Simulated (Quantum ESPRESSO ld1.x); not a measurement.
Input file for ld1.x (Quantum ESPRESSO 7.5):

```
 &input
    zed=88.0,
    iswitch=1,
    rel=2,
    dft='PZ',
    config='[Rn] 7s1 7p1',
    rel_dist='energy',
    verbosity='high',
    lsmall=.true.,
    prefix='ld1',
    max_out_wfc=37,
    file_charge='ld1.rho',
 /
```

Command: `OMP_NUM_THREADS=1 ld1.x < ld1.in > ld1.out`

It prints (banner and zero overlaps left out):

```
     Program LD1 v.7.5 starts

 classical turning point too close to mesh           7           1           1
 classical turning point too close to mesh           7           1          -2
     --------------------------- All-electron run ----------------------------

     dirac relativistic calculation

     atomic number is 88.00
     dft =PZ   lsd =0 sic =0 latt =0  beta=0.20 tr2=1.0E-14
     Exchange-correlation= PZ
                           (   1   1   0   0   0   0   0)
     mesh =2137 r(mesh) = 100.55081 a.u. xmin = -8.00 dx = 0.00800
     1 Ry =  13.60569312 eV, c = 137.03599908

     n l j   nl                  e(Ry)          e(Ha)          e(eV)
     Spin orbit split results
     1 0 0.5 1S 1( 2.00)   -7639.879504695   -3819.939752348-103945.8560375
     2 0 0.5 2S 1( 2.00)   -1402.713280265    -701.356640132 -19084.8864308
     2 1 0.5 2P 1( 2.00)   -1350.718945174    -675.359472587 -18377.4674634
     2 1 1.5 2P 1( 4.00)   -1124.822416583    -562.411208292 -15303.9886179
     3 0 0.5 3S 1( 2.00)    -347.894526944    -173.947263472  -4733.3461728
     3 1 0.5 3P 1( 2.00)    -324.299697118    -162.149848559  -4412.3221589
     3 1 1.5 3P 1( 4.00)    -272.885526229    -136.442763114  -3712.7967276
     4 0 0.5 4S 1( 2.00)     -85.321476951     -42.660738476  -1160.8578322
     4 1 0.5 4P 1( 2.00)     -74.855848713     -37.427924357  -1018.4657061
     4 1 1.5 4P 1( 4.00)     -61.747417383     -30.873708691   -840.1164121
     3 2 1.5 3D 1( 4.00)    -234.876473508    -117.438236754  -3195.6572204
     3 2 2.5 3D 1( 6.00)    -224.211999031    -112.105999516  -3050.5596533
     5 0 0.5 5S 1( 2.00)     -17.822789802      -8.911394901   -242.4914086
     5 1 0.5 5P 1( 2.00)     -13.923355035      -6.961677517   -189.4368958
     5 1 1.5 5P 1( 4.00)     -11.027157336      -5.513578668   -150.0321187
     4 2 1.5 4D 1( 4.00)     -44.892063428     -22.446031714   -610.7876387
     4 2 2.5 4D 1( 6.00)     -42.457955538     -21.228977769   -577.6699137
     6 0 0.5 6S 1( 2.00)      -2.646460497      -1.323230249    -36.0069294
     5 2 1.5 5D 1( 4.00)      -5.382359339      -2.691179670    -73.2307294
     5 2 2.5 5D 1( 6.00)      -4.972306740      -2.486153370    -67.6516796
     4 3 2.5 4F 1( 6.00)     -20.369878428     -10.184939214   -277.1463149
     4 3 3.5 4F 1( 8.00)     -19.764618769      -9.882309384   -268.9113377
     6 1 0.5 6P 1( 2.00)      -1.612339314      -0.806169657    -21.9369939
     6 1 1.5 6P 1( 4.00)      -1.191242801      -0.595621401    -16.2076840
     7 0 0.5 7S 1( 1.00)      -0.293892742      -0.146946371     -3.9986145
     7 1 0.5 7P 1( 1.00)      -0.135342076      -0.067671038     -1.8414228
     7 1 1.5 7P 1( 0.00)      -0.103104904      -0.051552452     -1.4028137
     Averaged results
     1 0     1S 1( 2.00)   -7639.879504695   -3819.939752348-103945.8560375
     2 0     2S 1( 2.00)   -1402.713280265    -701.356640132 -19084.8864308
     2 1     2P 1( 6.00)   -1200.121259447    -600.060629723 -16328.4815664
     3 0     3S 1( 2.00)    -347.894526944    -173.947263472  -4733.3461728
     3 1     3P 1( 6.00)    -290.023583192    -145.011791596  -3945.9718713
     4 0     4S 1( 2.00)     -85.321476951     -42.660738476  -1160.8578322
     4 1     4P 1( 6.00)     -66.116894493     -33.058447247   -899.5661767
     3 2     3D 1(10.00)    -228.477788822    -114.238894411  -3108.5986801
     5 0     5S 1( 2.00)     -17.822789802      -8.911394901   -242.4914086
     5 1     5P 1( 6.00)     -11.992556569      -5.996278285   -163.1670444
     4 2     4D 1(10.00)     -43.431598694     -21.715799347   -590.9170037
     6 0     6S 1( 2.00)      -2.646460497      -1.323230249    -36.0069294
     5 2     5D 1(10.00)      -5.136327780      -2.568163890    -69.8832996
     4 3     4F 1(14.00)     -20.024015766     -10.012007883   -272.4406136
     6 1     6P 1( 6.00)      -1.331608306      -0.665804153    -18.1174540
     7 0     7S 1( 1.00)      -0.293892742      -0.146946371     -3.9986145
     7 1     7P 1( 1.00)      -0.113850628      -0.056925314     -1.5490167

     final scf error:  2.9E-15 reached in  30 iterations

     Etot =  -50074.641630 Ry,  -25037.320815 Ha, -681300.207257 eV

     Ekin =   60051.420390 Ry,   30025.710195 Ha,  817041.197424 eV
     Encl = -128163.262395 Ry,  -64081.631198 Ha,-1743750.017791 eV
     Eh   =   18894.573272 Ry,    9447.286636 Ha,  257073.765626 eV
     Exc  =    -857.372896 Ry,    -428.686448 Ha,  -11665.152516 eV

     normalization and overlap integrals

     s(1S/1S) =  1.000000  <r> =   0.0146  <r2> =    0.0003  r(max) =   0.0088
     LC norm =  0.88502434 + SC norm =  0.11497566 =  1.00000000
     s(2S/2S) =  1.000000  <r> =   0.0604  <r2> =    0.0044  r(max) =   0.0515
     LC norm =  0.97314491 + SC norm =  0.02685509 =  1.00000000
     s(2P/2P) =  1.000000  <r> =   0.0492  <r2> =    0.0031  r(max) =   0.0380
     LC norm =  0.97303302 + SC norm =  0.02696698 =  1.00000000
     s(2P/2P) =  1.000000  <r> =   0.0589  <r2> =    0.0042  r(max) =   0.0457
     LC norm =  0.97681641 + SC norm =  0.02318359 =  1.00000000
     s(3S/3S) =  1.000000  <r> =   0.1573  <r2> =    0.0284  r(max) =   0.1458
     LC norm =  0.99085436 + SC norm =  0.00914564 =  1.00000000
     s(3P/3P) =  1.000000  <r> =   0.1481  <r2> =    0.0257  r(max) =   0.1357
     LC norm =  0.99090116 + SC norm =  0.00909884 =  1.00000000
     s(3P/3P) =  1.000000  <r> =   0.1656  <r2> =    0.0319  r(max) =   0.1530
     LC norm =  0.99201227 + SC norm =  0.00798773 =  1.00000000
     s(4S/4S) =  1.000000  <r> =   0.3438  <r2> =    0.1336  r(max) =   0.3271
     LC norm =  0.99674306 + SC norm =  0.00325694 =  1.00000000
     s(4P/4P) =  1.000000  <r> =   0.3431  <r2> =    0.1341  r(max) =   0.3220
     LC norm =  0.99684156 + SC norm =  0.00315844 =  1.00000000
     s(4P/4P) =  1.000000  <r> =   0.3789  <r2> =    0.1631  r(max) =   0.3572
     LC norm =  0.99727482 + SC norm =  0.00272518 =  1.00000000
     s(3D/3D) =  1.000000  <r> =   0.1432  <r2> =    0.0241  r(max) =   0.1184
     LC norm =  0.99211645 + SC norm =  0.00788355 =  1.00000000
     s(3D/3D) =  1.000000  <r> =   0.1484  <r2> =    0.0257  r(max) =   0.1223
     LC norm =  0.99240165 + SC norm =  0.00759835 =  1.00000000
     s(5S/5S) =  1.000000  <r> =   0.7318  <r2> =    0.5991  r(max) =   0.6884
     LC norm =  0.99901013 + SC norm =  0.00098987 =  1.00000000
     s(5P/5P) =  1.000000  <r> =   0.7675  <r2> =    0.6621  r(max) =   0.7108
     LC norm =  0.99910133 + SC norm =  0.00089867 =  1.00000000
     s(5P/5P) =  1.000000  <r> =   0.8496  <r2> =    0.8111  r(max) =   0.7887
     LC norm =  0.99924427 + SC norm =  0.00075573 =  1.00000000
     s(4D/4D) =  1.000000  <r> =   0.3781  <r2> =    0.1649  r(max) =   0.3460
     LC norm =  0.99747823 + SC norm =  0.00252177 =  1.00000000
     s(4D/4D) =  1.000000  <r> =   0.3891  <r2> =    0.1744  r(max) =   0.3544
     LC norm =  0.99758536 + SC norm =  0.00241464 =  1.00000000
     s(6S/6S) =  1.000000  <r> =   1.6739  <r2> =    3.1355  r(max) =   1.5199
     LC norm =  0.99978086 + SC norm =  0.00021914 =  1.00000000
     s(5D/5D) =  1.000000  <r> =   0.9795  <r2> =    1.0934  r(max) =   0.8682
     LC norm =  0.99943165 + SC norm =  0.00056835 =  1.00000000
     s(5D/5D) =  1.000000  <r> =   1.0108  <r2> =    1.1648  r(max) =   0.8964
     LC norm =  0.99946298 + SC norm =  0.00053702 =  1.00000000
     s(4F/4F) =  1.000000  <r> =   0.3851  <r2> =    0.1749  r(max) =   0.3069
     LC norm =  0.99793083 + SC norm =  0.00206917 =  1.00000000
     s(4F/4F) =  1.000000  <r> =   0.3907  <r2> =    0.1800  r(max) =   0.3093
     LC norm =  0.99797425 + SC norm =  0.00202575 =  1.00000000
     s(6P/6P) =  1.000000  <r> =   1.9100  <r2> =    4.1143  r(max) =   1.6865
     LC norm =  0.99983269 + SC norm =  0.00016731 =  1.00000000
     s(6P/6P) =  1.000000  <r> =   2.1699  <r2> =    5.3206  r(max) =   1.9015
     LC norm =  0.99987013 + SC norm =  0.00012987 =  1.00000000
     s(7S/7S) =  1.000000  <r> =   4.5939  <r2> =   23.8194  r(max) =   3.9696
     LC norm =  0.99997165 + SC norm =  0.00002835 =  1.00000000
     s(7P/7P) =  1.000000  <r> =   6.0097  <r2> =   40.9900  r(max) =   5.1277
     LC norm =  0.99998439 + SC norm =  0.00001561 =  1.00000000
     s(7P/7P) =  1.000000  <r> =   6.7945  <r2> =   52.2549  r(max) =   5.8279
     LC norm =  0.99998771 + SC norm =  0.00001229 =  1.00000000

     LC charge = 87.33354671 + SC charge =  0.66645329 = 88.00000000

     ------------------------ End of All-electron run ------------------------
```

Run on one thread of a shared host, so times are rough (Intel(R) Xeon(R) Processor @ 2.60GHz): 0.81 s of CPU time, 0.85 s wall, 30 iterations on 2137 mesh points.
